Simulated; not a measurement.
Reactions of `O[SiH2][GeH2][OH]`.

Calculated with an electronic-structure code (gas phase, PBE0-D4/def2-TZVP geometries, no zero-point term in ΔE). CCSD(T)/CBS is the MP2 limit (def2-TZVPP, def2-QZVPP) plus CCSD(T) − MP2 in def2-TZVPP, frozen cores. Double bonds are as drawn, so ΔE can hold a change between cis and trans. DFT in def2-TZVPP. For Br, Ge outer-core shells are correlated without core-valence functions, which leaves a few kJ/mol of doubt a bond. Scalar relativity is left out up to krypton. One conformer a species, not always the lowest.

| reaction | B2PLYP (kJ/mol) | CCSD(T)/CBS(def2) (kJ/mol) |
| --- | --- | --- |
| `O[SiH2][GeH2][OH]` + `F/C=C(\F)C(F)(F)F` → `[OH][GeH2][SiH](O)F` + `F/C=C/C(F)(F)F` | -261 | -265 |
| `O[SiH2][GeH2][OH]` + `OB(O)BS` → `[OH][GeH2][SiH](O)O` + `OBBS` | 25 | 24 |
| `O[SiH2][GeH2][OH]` + `NC[SiH2]Cl` → `N[CH2][GeH2][OH]` + `O[SiH2][SiH2]Cl` | 24 | 20 |
| `O[SiH2][GeH2][OH]` + `C[SiH2]C(F)(F)F` → `O[SiH2][GeH2][F]` + `C[SiH2]C(O)(F)F` | -46 | -45 |
| `O[SiH2][GeH2][OH]` + `O[SiH](O)N[SiH](O)Cl` → `O[SiH2]N[SiH](O)Cl` + `[OH][GeH2][SiH](O)O` | 10 | 10 |
| `O[SiH2][GeH2][OH]` + `O[SiH](F)F` → `O[SiH2]O[SiH](F)F` + `[OH][GeH3]` | -128 | -125 |
| `O[SiH2][GeH2][OH]` + `O[SiH](O)[O][GeH3]` → `[OH][GeH2][GeH3]` + `O[SiH2]O[SiH](O)O` | -119 | -122 |
| `O[SiH2][GeH2][OH]` + `[SiH3]CCSS` → `[OH][GeH2][S]S` + `O[SiH2]CC[SiH3]` | -82 | -81 |
| `O[SiH2][GeH2][OH]` + `C=N[SiH2]Br` → `[OH][GeH2][SiH3]` + `C=N[SiH](O)Br` | -35 | -36 |
| `O[SiH2][GeH2][OH]` + `C[CH2][AlH][SH]` → `O[SiH2][GeH3]` + `C[CH2][Al]([OH])[SH]` | -125 | -127 |

Largest T1 diagnostic: 0.016, for `OBBS`.

Wall times of runs on species here (6 to 15 atoms): PBE0-D4/def2-TZVPP single point (30 runs), 0.4 to 16 s each on 2 to 8 threads, plus one NVIDIA H100 GPU for 5 of the runs; PBE0-D4/def2-TZVP vibrational analysis (20 runs), 11 s to 6.4 min each on 2 to 8 threads, plus one NVIDIA H100 GPU for 3 of the runs. They ran on various AMD EPYC, Arm Neoverse and Intel Xeon processors (where recorded). Some hosts and some GPUs were shared with other jobs. The program was a development build.
